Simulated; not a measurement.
`C[Si](C)(N)Cl` + H₂ → `C[SiH](N)Cl` + CH₄ at 400 K and 1 bar (hydrogenolysis of the Si–C bond).

Computed with an electronic-structure code on PBE0-D4/def2-TZVP structures; ΔE is electronic, products minus reactants. CCSD(T)/CBS adds triple-zeta CCSD(T) − MP2 to the extrapolated MP2 energy (def2 sets, frozen cores). This one scheme is used for every species. One conformer a species, not always the lowest.

| species | CCSD(T)/CBS energy (Eh) | H − E (kJ/mol) | S (J/(mol·K)) |
| --- | --- | --- | --- |
| `C[Si](C)(N)Cl` | -884.60739 | 307.4 | 409.0 |
| H₂ | -1.17544 | 38.0 | 139.0 |
| `C[SiH](N)Cl` | -845.32705 | 224.7 | 364.1 |
| CH₄ | -40.46206 | 131.3 | 197.2 |

H − E and S are ideal-gas, rigid-rotor, harmonic terms from PBE0-D4/def2-TZVP, for one conformer and one mirror image of each species. For small species the MP2-based limit differs from directly extrapolated CCSD(T) by up to some mEh (0.8 for H₂); such offsets cancel only in part. 1 Eh = 2625.50 kJ/mol, R = 8.31446 J/(mol·K).

Q: By hand: ΔE, ΔH, ΔS and ΔG.

A: ΔE = (-845.32705) + (-40.46206) − (-884.60739) − (-1.17544) = -0.00628 Eh = -16.5 kJ/mol. Δ(H − E) = 224.7 + 131.3 − 307.4 − 38.0 = 10.6, so ΔH = -5.9 kJ/mol. ΔS = 364.1 + 197.2 − 409.0 − 139.0 = 13.3 J/(mol·K). ΔG = -5.9 − 400 × (13.3)/1000 = -11.2 kJ/mol.

Q: By hand: the equilibrium constant, and the temperature at which ΔG would vanish if ΔH and ΔS stayed fixed.

A: log₁₀ K = −ΔG/(RT ln 10) = 1.5. ΔH and −TΔS have one sign here, so there is no such temperature. One of them is within its doubt of zero, so this could turn.

TΔS isn't small against ΔH here. A doubt of 5 kJ/mol in ΔE shifts log₁₀ K by 0.7 here. Other conformers and mirror images would add mixing entropy, several J/(mol·K) or more a flexible species. These are equilibria of isolated gas molecules and say nothing of rates. Largest T1 diagnostic: 0.009 (customary marks: 0.02 for closed shells, 0.045 for open ones).

Wall times of runs on species here (2 to 13 atoms): PBE0-D4/def2-TZVP relaxation (4 runs), 0.15 to 30 s each on 2 to 4 threads, plus one NVIDIA H100 GPU for one of the runs; PBE0-D4/def2-TZVP vibrational analysis (4 runs), 0.15 s to 4.1 min each on 2 to 4 threads, plus one NVIDIA H100 GPU for one of the runs. They ran on AMD EPYC 7R13 or Arm Neoverse V1 (where recorded). Some hosts and some GPUs were shared, and the program was a development build.
